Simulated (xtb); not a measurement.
xtb input (GFN2-xTB):

```bash
xtb mol.xyz --gfn 2 --ohess tight --chrg 1 --uhf 1
```
mol.xyz:
```
2

Li    -0.03048193    -0.00703433    -1.52619145
Li     0.01325151     0.00182375     1.54070692
```

End of the output:

```
           -------------------------------------------------
          | TOTAL ENERGY               -0.130832867575 Eh   |
          | TOTAL ENTHALPY             -0.126479718380 Eh   |
          | TOTAL FREE ENERGY          -0.149137560807 Eh   |
          | GRADIENT NORM               0.000010337154 Eh/α |
          | HOMO-LUMO GAP               2.682260526921 eV   |
           -------------------------------------------------

------------------------------------------------------------------------
------------------------------------------------------------------------
 total:
Note: The following floating-point exceptions are signalling: IEEE_INVALID_FLAG IEEE_DENORMAL
normal termination of xtb
 SCF:
 ANC optimizer:
 analytical hessian:
```
